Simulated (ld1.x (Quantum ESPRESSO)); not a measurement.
# Pseudopotential generation for rhenium (Re): TM, PBEsol, non-relativistic.

rhenium (Re), norm-conserving Troullier–Martins (Kleinman–Bylander form), made with ld1.x (Quantum ESPRESSO) 7.5 (PBEsol, non-relativistic). Core [Xe] 4f14, reference 5d5 6s0 6p0 (charge +2). Waves: 6s (bound, empty): rc 2.65 bohr; 6p (bound, empty): rc 2.50 bohr; 5d (bound): rc 1.60 bohr. Local part: all-electron potential smoothed inside 1.20 bohr (lloc = -1). Core correction: none.

All-electron outer shells of the reference configuration (PBEsol, non-relativistic, ld1.x):

```tsv
shell	level (eV)	outermost node (bohr)	outermost maximum (bohr)
5p	-59.88	0.58	1.10
5d	-22.10	0.62	1.39
6s	-17.68	1.35	2.61
6p	-12.69	1.51	3.10
```

Calculated quality:

```json
{"Cutoffs needed": "35 Ry and 55 Ry (the cutoffs (Ry, on a coarse ladder) from which the occupation-weighted sum of valence levels, in a spherical-Bessel basis at the reference potential, stays within 10 and 1 mRy of its value at 400 Ry)", "Ghost test": "ghost states, extra bound levels that the all-electron valence spectrum of the same l lacks: s at -288.2 eV, p at -112.1 eV, s at -25.6 eV; a true bound ghost makes a file unfit for plane-wave use (spherical-Bessel basis up to 400 Ry, 20 bohr box)", "Configuration tests": "4 of 7 tests not solved or not reliable; not counted: 5d5 6s2 6p0 (solver errors, printed error -272 eV); 5d5 6s1.5 6p0 (solver errors, printed error +8.7 eV); 5d5 6s1 6p0 (pseudo-atom not self-consistent, printed error -4.4 eV); 1 more"}
```

Generation and tests took about 1.8 s on one core of a shared server CPU.
